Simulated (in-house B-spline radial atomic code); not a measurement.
PBE0 excitations of neutral copernicium

Method: PBE0. Computed with an all-electron radial atomic-structure program (B-spline basis): linear response of the closed shell [Rn] 5f14 6d10 7s2 with the functional's adiabatic kernel; scalar-relativistic (spin-free one-electron X2C), finite nucleus, no spin-orbit coupling, no double excitations, S, P, D and F terms only; shells from n = 5 respond. Only terms of natural parity with L up to 3 were computed.

Spin-orbit coupling is strong here, so these LS terms don't match observed levels.

Command:
```bash
python run_td.py task.json out
```
Settings (radii: box in bohr, nucleus in fm):
```
Z                        112
electrons                112
configuration            [Rn] 5f14 6d10 7s2
hamiltonian              x2c
method                   pbe0
box_radius               75
rms_radius               6.07159
intervals                75
```

Cost of the run: 9.4 s on 1 thread of Arm Neoverse N1 (shared host).

The lowest states, in the order of their Tamm-Dancoff energies; the method's threshold (minus the highest occupied level) is 9.583 eV. Labels give the largest channel, * marks a mixed state, and oscillator strengths are full-response dipole values. Semilocal kernels can invert the small singlet-triplet splittings of Rydberg terms. Energies in eV:

```json
{"state": "6d → 7p 3P*", "full response": "6.794", "Tamm-Dancoff": "6.921", "oscillator strength": "-"}
{"state": "6d → 7p 3F", "full response": "7.219", "Tamm-Dancoff": "7.261", "oscillator strength": "-"}
{"state": "6d → 7p 1F", "full response": "?", "Tamm-Dancoff": "?", "oscillator strength": "-"}
{"state": "6d → 7p 1P", "full response": "?", "Tamm-Dancoff": "?", "oscillator strength": "?"}
{"state": "7s → 7p 3P", "full response": "8.016", "Tamm-Dancoff": "8.034", "oscillator strength": "-"}
{"state": "6d → 8s 3D", "full response": "8.916", "Tamm-Dancoff": "8.917", "oscillator strength": "-"}
{"state": "6d → 8s 1D", "full response": "8.958", "Tamm-Dancoff": "8.960", "oscillator strength": "-"}
{"state": "7s → 7p 1P*", "full response": "8.988", "Tamm-Dancoff": "9.114", "oscillator strength": "1.21"}
```

(1) Where does 6d → 7p 1F lie?

(2) Where does 6d → 7p 1P lie?

(3) How large is the singlet-triplet splitting of 6d → 7p (F terms) in Tamm-Dancoff?

(4) What polarisabilities and dispersion coefficient does the method give?

Answers

(1) At 7.543 eV in full response, 7.546 eV in Tamm-Dancoff.

(2) At 7.794 eV in full response, 7.820 eV in Tamm-Dancoff, oscillator strength 0.0534.

(3) 0.285 eV, from the unrounded values.

(4) Dipole 28.71 bohr³, quadrupole 159.9 bohr⁵, C6 337.6 hartree·bohr⁶ for two such species. Recommended dipole value: 28 ± 2 bohr³ (Schwerdtfeger and Nagle, table of static dipole polarizabilities (2023 update)), which includes relativity and correlation.
